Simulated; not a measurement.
The numbers below are computed, except where a source is named.
Ac4+, 85 electrons, occupied as [Hg] 6p5.

Code: a radial shooting solver on a logarithmic mesh with Libxc functionals. Model: scalar-relativistic Kohn-Sham, BLYP, spin-polarised, spherical densities, point nucleus; open shells are filled with parallel spins first (spin-orbit coupling, left out, can overturn this in heavy ions).

Energy parts (eV):
total: -699390.17
kinetic: 812725.98
electron-nucleus: -1759148.19
Hartree: 259139.05
exchange-correlation: -12107.00

Orbitals (lengths in bohr, moments of r in powers of bohr; r(max) is where P^2 peaks):
| orbital | occ. | eigenvalue (eV) | r(max) | <r^4> |
|---|---|---|---|---|
| 1s up | 1 | -107169.5 | 0.008602 | 2.324e-07 |
| 1s down | 1 | -107169.4 | 0.008602 | 2.324e-07 |
| 2s up | 1 | -19813.12 | 0.05075 | 0.00003237 |
| 2s down | 1 | -19813.10 | 0.05075 | 0.00003237 |
| 2p up | 3 | -16635.54 | 0.04302 | 0.00002864 |
| 2p down | 3 | -16635.51 | 0.04302 | 0.00002864 |
| 3s up | 1 | -4966.987 | 0.1434 | 0.001146 |
| 3s down | 1 | -4966.963 | 0.1434 | 0.001146 |
| 3p up | 3 | -4077.619 | 0.1455 | 0.001339 |
| 3p down | 3 | -4077.593 | 0.1455 | 0.001339 |
| 3d up | 5 | -3268.674 | 0.1187 | 0.001031 |
| 3d down | 5 | -3268.649 | 0.1187 | 0.001031 |
| 4s up | 1 | -1260.335 | 0.3202 | 0.02368 |
| 4s down | 1 | -1260.295 | 0.3202 | 0.02368 |
| 4p up | 3 | -969.5990 | 0.3408 | 0.03253 |
| 4p down | 3 | -969.5569 | 0.3408 | 0.03253 |
| 4d up | 5 | -664.3342 | 0.3445 | 0.04157 |
| 4d down | 5 | -664.2879 | 0.3445 | 0.04157 |
| 4f up | 7 | -335.8886 | 0.3019 | 0.05181 |
| 4f down | 7 | -335.8395 | 0.3019 | 0.05180 |
| 5s up | 1 | -297.7847 | 0.6734 | 0.4553 |
| 5s down | 1 | -297.6801 | 0.6734 | 0.4551 |
| 5p up | 3 | -209.9828 | 0.7481 | 0.7558 |
| 5p down | 3 | -209.8803 | 0.7482 | 0.7543 |
| 5d up | 5 | -114.8404 | 0.8562 | 1.661 |
| 5d down | 5 | -114.6745 | 0.8561 | 1.647 |
| 5f up | 0 | -32.8125 | 1.219 | 16.69 |
| 5f down | 0 | -32.2882 | 1.209 | 16.75 |
| 6s up | 1 | -74.3610 | 1.451 | 10.54 |
| 6s down | 1 | -73.6722 | 1.447 | 10.51 |
| 6p up | 3 | -52.6624 | 1.712 | 21.86 |
| 6p down | 2 | -51.8972 | 1.710 | 22.14 |
| 7s up | 0 | -28.7432 | 3.109 | 182.5 |
| 7s down | 0 | -28.5094 | 3.127 | 186.8 |

The highest occupied level is 6p down at -51.897 eV. For comparison, the ionisation energy in NIST's Atomic Spectra Database is 55 eV (theoretical). In exact Kohn-Sham theory the highest level is minus the ionisation energy, but local and semilocal functionals leave it too shallow, through self-interaction and a potential that decays too fast; potentials with the right tail come closer.

Run time: the run behind this took 0.33 s of wall time on one thread (processor not recorded).
